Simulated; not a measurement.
System: C$_{4}$H$_{9}$O, charge 1, multiplicity 1. It need not be the lowest isomer of its formula. 
Structure (B3LYP-D3(BJ)/def2-TZVP minimum search):
SMILES: CC(C)C=[OH+]
```xyz
14

C     -0.9600    -1.1101    -0.6252
C      0.2396    -0.1738    -0.5906
C      1.5291    -0.8381     0.0292
C      0.0661     1.0439     0.1678
O     -0.9229     1.1949     0.9483
H     -1.2076    -1.4737     0.3719
H     -1.8386    -0.6192    -1.0428
H     -0.7219    -1.9695    -1.2490
H      0.5433     0.1489    -1.5969
H      1.7523    -1.7027    -0.5933
H      2.3917    -0.1732     0.0196
H      1.3318    -1.1729     1.0461
H      0.8105     1.8407     0.1175
H     -0.9268     2.0315     1.4530
```
Charge +1, spin multiplicity 1.

Total electronic energies in hartree. Correlated levels leave the core frozen unless marked. Spin-orbit coupling is left out. Non-relativistic. CBS marks a two-point X^-3 extrapolation of the correlation energy; Hartree-Fock from the larger set. The bracket is a focal-point correction in the basis named.

```csv
level,program,energy (Eh)
HF/STO-3G,unnamed code,-228.48538
HF/cc-pVDZ,unnamed code,-231.32650
PBE-D3(BJ)/def2-TZVPD,unnamed code + dftd3,-232.57281
revPBE-D3(BJ)/def2-TZVPD,unnamed code + dftd3,-232.81977
B3LYP-D4/def2-TZVPD,unnamed code + dftd4,-232.88418
B3LYP/def2-TZVPD,unnamed code,-232.87171
PBE0/STO-3G,unnamed code,-229.64446
PBE0-D3(BJ)/def2-TZVPD,unnamed code + dftd3,-232.59656
r2SCANh/def2-TZVPD,unnamed code,-232.71614
HSE06/def2-TZVPD,unnamed code,-232.57515
wB97M-V/def2-TZVPD,unnamed code,-232.74843
wB97X-V/def2-TZVPD,unnamed code,-232.79398
B2GP-PLYP-D3(BJ)/def2-TZVPD,unnamed code + dftd3,-232.61564
MP2/6-31G*,unnamed code,-231.98634
MP2/cc-pVDZ,unnamed code,-232.06179
MP2/cc-pVTZ,unnamed code,-232.30008
MP2/cc-pVQZ,unnamed code,-232.37503
SCS-MP2/STO-3G,unnamed code,-228.76731
SCS-MP2/6-31G*,unnamed code,-231.97760
SCS-MP2/cc-pVQZ,unnamed code,-232.38119
CCSD/cc-pVQZ,unnamed code,-232.40994
"RI-MP2/CBS(cc-pVTZ,cc-pVQZ)+[CCSD(T)-MP2]/cc-pVTZ",unnamed code,-232.5008
"CCSD(T)/CBS(cc-pVTZ,cc-pVQZ)",unnamed code,-232.4899
```

Totals of different functionals don't rank their quality; only differences between species are comparable.
